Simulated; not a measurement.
Species: Rn66+. Configuration: [Ar] 3d2. Calculated with a radial shooting solver on a logarithmic mesh with Libxc functionals: Dirac Kohn-Sham, PBE, spin-unpolarised, spherical densities, finite nucleus; open shells fill j = l - 1/2 first; Fermi nuclear charge, rms radius 5.6915 fm.

Normalised radial functions P(r) = r R(r) (large component), r in bohr:

```
   r/bohr * 2s1/2 (the largest magnitude, 4.05, reaches the edge; | marks zero)
 0.001905                             |         *
 0.002365                             |          *
 0.002935                             |           *
 0.003642                             |            *
 0.004521                             |             *
  0.00561                             |              *
 0.006963                             |              *
 0.008642                             |             *
  0.01073                             |           *
  0.01331                             |       *
  0.01652                             |  *
   0.0205                          *  |
  0.02545                   *         |
  0.03158           *                 |
   0.0392     *                       |
  0.04865  *                          |
   0.0599  *                          |
  0.07434      *                      |
  0.09226            *                |
   0.1145                   *         |
   0.1421                        *    |
   0.1764                           * |
   0.2189                             *
   0.2717                             *
   0.3372                             *
   0.4185                             *
   0.5194                             *
```

2s1/2: eigenvalue -22939 eV, 1 radial node at r = 0.0187 bohr, <r> = 0.0621 bohr, 90 % of the charge inside 0.0977 bohr.

Run time: the calculation behind this needed 0.06 s of wall time on one thread (processor not recorded).
